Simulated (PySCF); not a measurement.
## Spinor energies of Th⁵³⁺ (thorium, charge +53)

Start: [Kr] 4d1; 4d5/2 filled at m_j = +5/2. Calculated with PySCF 2.14 in an even-tempered Gaussian basis (16 s from 8.3 bohr⁻², ratio 2.8; 14 p from 11 bohr⁻², ratio 2.8; 9 d from 11 bohr⁻², ratio 2.8; 3 f from 38 bohr⁻², ratio 3): generalised Hartree-Fock with the X2C-1e Hamiltonian and a Gaussian nucleus; one run each with spin-orbit coupling (SO) screened by Boettger's factors, then bare. This is a chosen level, not necessarily the ground level.

```tsv
spinor shell	electrons	ε, screened SO (eV)	ε, bare SO (eV)	weight of nominal j (bare SO)	rms radius, bare SO (bohr)
1s1/2	2	-113137.4	-113133.6	1.000	0.0158
2s1/2	2	-23475.6	-23474.4	1.000	0.0639
2p1/2	2	-22706.7	-22782.2	1.000	0.0534
2p3/2	4	-19266.9	-19247.3	1.000	0.0629
3s1/2	2	-7994.0	-7993.6	1.000	0.161
3p1/2	2	-7654.3	-7671.8	1.000	0.153
3p3/2	4	-6827.8	-6823.0	1.000	0.171
3d3/2	4	-6303.9	-6317.2	1.000	0.147
3d5/2	6	-6135.1	-6126.8	1.000	0.152
4s1/2	2	-3713.7	-3713.6	1.000	0.338
4p1/2	2	-3563.5	-3569.2	1.000	0.330
4p3/2	4	-3298.5	-3296.9	1.000	0.355
4d5/2	1	-3030.8	-3028.1	1.000	0.347
```

```
   quantity   screened SO       bare SO
E (hartree)  -24373.56970  -24377.46610
        M_J           5/2           5/2
       ⟨J²⟩         8.751         8.751
       ⟨L²⟩         6.193         6.205
       ⟨S²⟩         0.943         0.955
```

Each row is a mean over spinors that exchange with the open shell spreads, by up to 18.551 eV (4p3/2).

Breit and QED terms are absent; they matter most for the inner s and p1/2 levels.

Densities and radii are taken from the X2C orbitals without a picture-change correction, which distorts them close to the nucleus.
